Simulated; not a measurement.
Trial structure: Au2Cl2, start arrangement: linear.

```xyz
4

Au     0.0000     0.0000    -1.3600
Au     0.0000     0.0000     1.3600
Cl     0.0000     0.0000    -3.7400
Cl     0.0000     0.0000     3.7400
```
Charge 0, spin multiplicity 1.

Method: PBE0-D3(BJ)/def2-TZVP with def2 ECPs, restricted as run.

After 21 energy evaluations the energy has fallen by 42.6 kJ/mol and it ends as separated AuCl + AuCl (closest contact Au1···Au2 9.9 Å). Against the start: No longer counted as bonds: Au1–Au2 (2.72 → 9.91 Å). The end point (D∞h): no bound minimum reached, the pieces drift apart.

Final geometry:
```xyz
4

Au     0.0000     0.0000    -4.9528
Au     0.0000     0.0000     4.9528
Cl     0.0000     0.0000    -7.1774
Cl     0.0000     0.0000     7.1774
```

Another start of this set ends 156.2 kJ/mol lower at this level (planar, 4 bonds (1 Au with 2 neighbours, 1 Au with 3 neighbours, 1 Cl with 1 neighbour, 1 Cl with 2 neighbours); Cs). Spin–orbit coupling is left out, which matters for heavy atoms. Distances between the pieces and their soft modes are only loosely converged. Bonds are judged by distance (1.2 times the sum of covalent radii, 1.32 for bridging hydrogen, 1.5 where pieces are held stiffly; atoms across a flat four-ring of two O, N, S or halogen bridges, and doubly bridged s-block atoms, are not joined).
